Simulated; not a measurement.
`FC[CH2][GeH2][F]` + NH₃ → `[NH2][GeH2][F]` + `CCF`  (ligand exchange at a Ge–C bond)

Calculated with an electronic-structure code (gas phase, PBE0-D4/def2-TZVP geometries, no zero-point term in ΔE). CCSD(T)/CBS adds triple-zeta CCSD(T) − MP2 to the extrapolated MP2 energy (def2 sets, frozen cores). This one scheme is used for every species. DFT in def2-TZVPP. B3LYP here is the variant with VWN-RPA as its local correlation; programs differ in this. For Ge outer-core shells are correlated without core-valence functions, which leaves a few kJ/mol of doubt a bond. Scalar relativity is left out up to krypton. Each species was taken in one conformer, which may not be the lowest.

**Question.** Is it downhill or uphill in electronic energy at CCSD(T)/CBS, and by how much? (Estimate.)

**Answer.** Computed: Downhill: ΔE = -30.6 kJ/mol.

**Question.** What do these levels give: B3LYP-D4, ωB97X-V, B2PLYP, PBE, B3LYP, CCSD(T)/def2-TZVPP? (Best estimate.)

**Answer.** The program gave: B3LYP-D4 -34.9, ωB97X-V -35.1, B2PLYP -38.0, PBE -32.6, B3LYP -39.2, CCSD(T)/def2-TZVPP -32.7 kJ/mol.

Largest T1 diagnostic among the species: 0.011.

In def2-TZVPP, CCSD(T) changes the Hartree–Fock value by +15.2 kJ/mol (the triples alone add +1.4 kJ/mol) and MP2 changes it by +14.8 kJ/mol. The D4 term adds +4.4 kJ/mol with B3LYP and +2.6 kJ/mol with PBE0; it sums over pairs of atoms, weighted by their polarisabilities, and B3LYP, whose exchange is more repulsive, gets the larger term.

Wall-clock times of runs on species here (4 to 11 atoms): PBE0-D4/def2-TZVPP single point (4 runs), 0.46 to 3.7 s each on 2 to 4 threads; PBE0-D4/def2-TZVP vibrational analysis (3 runs), 7.5 to 51 s each on 2 threads. They ran on AMD EPYC 7R13 or Arm Neoverse V1 (where recorded). Some hosts were shared, so the times are rough. The program was a development build.
